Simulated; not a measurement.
Species: Am2+. Configuration: [Rn] 5f7.

Calculated with a radial shooting solver on a logarithmic mesh with Libxc functionals: Dirac Kohn-Sham, PBE, spin-unpolarised, spherical densities, point nucleus; open shells are shared between the two j in proportion to 2j + 1.

Energy parts (Ry):
| part | energy |
|---|---|
| total | -61040.4907 |
| kinetic | 76357.9417 |
| electron-nucleus | -158951.8295 |
| Hartree | 22569.9418 |
| exchange-correlation | -1016.5446 |

Orbitals (lengths in bohr, moments of r in powers of bohr; r(90%) holds 90 % of the orbital's charge):
[
 {"orbital": "1s1/2", "occ.": "2", "eigenvalue (Ry)": "-9213.069", "<r^4>": "1.641e-07", "r(90%)": "0.0241"},
 {"orbital": "2s1/2", "occ.": "2", "eigenvalue (Ry)": "-1742.450", "<r^4>": "0.00002192", "r(90%)": "0.0852"},
 {"orbital": "2p1/2", "occ.": "2", "eigenvalue (Ry)": "-1681.263", "<r^4>": "0.00001244", "r(90%)": "0.0736"},
 {"orbital": "2p3/2", "occ.": "4", "eigenvalue (Ry)": "-1350.588", "<r^4>": "0.00002484", "r(90%)": "0.0878"},
 {"orbital": "3s1/2", "occ.": "2", "eigenvalue (Ry)": "-444.9955", "<r^4>": "0.0007790", "r(90%)": "0.207"},
 {"orbital": "3p1/2", "occ.": "2", "eigenvalue (Ry)": "-417.3106", "<r^4>": "0.0006577", "r(90%)": "0.199"},
 {"orbital": "3p3/2", "occ.": "4", "eigenvalue (Ry)": "-340.4632", "<r^4>": "0.001088", "r(90%)": "0.226"},
 {"orbital": "3d3/2", "occ.": "4", "eigenvalue (Ry)": "-297.4478", "<r^4>": "0.0006825", "r(90%)": "0.201"},
 {"orbital": "3d5/2", "occ.": "6", "eigenvalue (Ry)": "-282.1600", "<r^4>": "0.0007865", "r(90%)": "0.209"},
 {"orbital": "4s1/2", "occ.": "2", "eigenvalue (Ry)": "-116.1555", "<r^4>": "0.01555", "r(90%)": "0.435"},
 {"orbital": "4p1/2", "occ.": "2", "eigenvalue (Ry)": "-103.5872", "<r^4>": "0.01573", "r(90%)": "0.437"},
 {"orbital": "4p3/2", "occ.": "4", "eigenvalue (Ry)": "-83.22771", "<r^4>": "0.02473", "r(90%)": "0.489"},
 {"orbital": "4d3/2", "occ.": "4", "eigenvalue (Ry)": "-63.47053", "<r^4>": "0.02545", "r(90%)": "0.495"},
 {"orbital": "4d5/2", "occ.": "6", "eigenvalue (Ry)": "-59.77046", "<r^4>": "0.02878", "r(90%)": "0.510"},
 {"orbital": "4f5/2", "occ.": "6", "eigenvalue (Ry)": "-33.76634", "<r^4>": "0.02900", "r(90%)": "0.512"},
 {"orbital": "4f7/2", "occ.": "8", "eigenvalue (Ry)": "-32.77558", "<r^4>": "0.03076", "r(90%)": "0.519"},
 {"orbital": "5s1/2", "occ.": "2", "eigenvalue (Ry)": "-26.81517", "<r^4>": "0.2698", "r(90%)": "0.884"},
 {"orbital": "5p1/2", "occ.": "2", "eigenvalue (Ry)": "-21.82630", "<r^4>": "0.3199", "r(90%)": "0.924"},
 {"orbital": "5p3/2", "occ.": "4", "eigenvalue (Ry)": "-16.82393", "<r^4>": "0.5089", "r(90%)": "1.04"},
 {"orbital": "5d3/2", "occ.": "4", "eigenvalue (Ry)": "-9.56444", "<r^4>": "0.8364", "r(90%)": "1.18"},
 {"orbital": "5d5/2", "occ.": "6", "eigenvalue (Ry)": "-8.82089", "<r^4>": "0.9615", "r(90%)": "1.22"},
 {"orbital": "6s1/2", "occ.": "2", "eigenvalue (Ry)": "-4.71679", "<r^4>": "6.691", "r(90%)": "1.98"},
 {"orbital": "6p1/2", "occ.": "2", "eigenvalue (Ry)": "-3.27600", "<r^4>": "10.99", "r(90%)": "2.24"},
 {"orbital": "6p3/2", "occ.": "4", "eigenvalue (Ry)": "-2.49214", "<r^4>": "20.21", "r(90%)": "2.61"},
 {"orbital": "5f5/2", "occ.": "3", "eigenvalue (Ry)": "-1.21740", "<r^4>": "10.26", "r(90%)": "2.13"},
 {"orbital": "5f7/2", "occ.": "4", "eigenvalue (Ry)": "-1.13129", "<r^4>": "12.20", "r(90%)": "2.22"},
 {"orbital": "7s1/2", "occ.": "0", "eigenvalue (Ry)": "-1.08726", "<r^4>": "249.5", "r(90%)": "4.90"},
 {"orbital": "6d3/2", "occ.": "0", "eigenvalue (Ry)": "-0.99787", "<r^4>": "115.4", "r(90%)": "4.07"},
 {"orbital": "6d5/2", "occ.": "0", "eigenvalue (Ry)": "-0.94739", "<r^4>": "136.9", "r(90%)": "4.25"},
 {"orbital": "7p1/2", "occ.": "0", "eigenvalue (Ry)": "-0.79828", "<r^4>": "492.3", "r(90%)": "5.81"},
 {"orbital": "7p3/2", "occ.": "0", "eigenvalue (Ry)": "-0.69418", "<r^4>": "769.6", "r(90%)": "6.49"}
]

The highest occupied level is 5f7/2 at -15.392 eV. Summed over all electrons, <r^2> = 56.39 bohr^2, which gives a Langevin (diamagnetic) susceptibility term of -44.7 x 10^-6 cm^3/mol. The density falls to 0.001 e/bohr^3 at r = 3.72 bohr.

The run behind this took 0.21 s of wall time on one thread (processor not recorded).
